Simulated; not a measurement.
Isoelectronic series with 11 electrons, all held in the configuration [Ne] 3s1, which need not be the ground one along the series. All-electron calculation, Dirac Kohn-Sham, BLYP, spin-unpolarised, spherical densities, finite nucleus; Fermi nuclear charge, rms radius of each element as measured or else 0.836 A^(1/3) + 0.57 fm. Program: a radial shooting solver on a logarithmic mesh with Libxc functionals. Total energies (hartree) and mean radii <r> (bohr):

| ion | E (hartree) | 3s1/2 | 2p3/2 | 2p1/2 | 2s1/2 |
|---|---|---|---|---|---|
| No91+ | -23856.1204 | 0.1166 | 0.04881 | 0.03752 | 0.04726 |
| Bh96+ | -26884.8164 | 0.1081 | 0.04618 | 0.03409 | 0.04343 |
| Cn101+ | -30246.7461 | 0.1001 | 0.04378 | 0.03081 | 0.03983 |
| Ts106+ | -34006.9767 | 0.09256 | 0.04158 | 0.02766 | 0.03641 |

Cost: 4 timed runs behind this took 0.06 s of wall time each, on one thread (processor not recorded).
